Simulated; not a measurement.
The cluster YC4⁺. Total charge 1; singlet. Geometry B3LYP-D4/def2-SVP, basis def2-TZVP.

```xyz
5

Y    -0.784   -0.588   -2.167
C     0.299    0.224    0.825
C     0.732    0.549    2.023
C    -0.775   -0.123   -0.096
C     0.528   -0.061   -0.585
```

```csv
run,HOMO (eV),LUMO (eV)
A,-10.65,-7.78
B,-9.86,-8.19
C,-12.92,-5.95
D,-10.67,-7.37
E,-9.86,-8.55
F,-9.69,-8.61
```

In the def2 sets Y takes a core potential; there is no spin–orbit coupling. LC-ωPBE has ω = 0.4 bohr⁻¹. No other spin state of charge 1 was run. Another isomer (singlet) lies 2.90 eV lower at PBE0-D4/def2-TZVP; other spin states weren't run for this one.

Q: The runs used BLYP, LC-ωPBE, PBE, PBE0, r2SCAN, r2SCAN0. Estimate which is which.

A: A PBE0 (25 % exact exchange); B r2SCAN (0 % exact exchange); C LC-ωPBE (range-separated); D r2SCAN0 (25 % exact exchange); E PBE (0 % exact exchange); F BLYP (0 % exact exchange). Exact exchange lowers occupied and raises empty levels; among semilocal functionals meta-GGAs tend to open the gap a little, and such runs are hard to tell apart. The gap grows from 1.09 eV (BLYP) to 6.98 eV (LC-ωPBE). The restricted singlet is unstable towards broken spin symmetry in Hartree–Fock (as tested in another run); at PBE0-D4/def2-TZVP, r2SCAN-D4/def2-TZVP, LC-ωPBE/def2-TZVP, r2SCAN0-D4/def2-TZVP and others this wasn't settled.

Cost: 6 timed runs behind this (inputs of 5 atoms) took 2.4 to 3.4 s of wall time each (median 2.9 s), on 4 threads of Intel Xeon Platinum 8259CL. For example: LC-wPBE/def2-TZVP single point, 2.4 s; r2SCAN-D4/def2-TZVP single point, 3.1 s; r2SCAN0-D4/def2-TZVP single point, 3.3 s; PBE0-D4/def2-TZVP single point, 3.4 s. The times give a sense of scale, and aren't a controlled comparison. The hosts were shared, and the program was a development build.
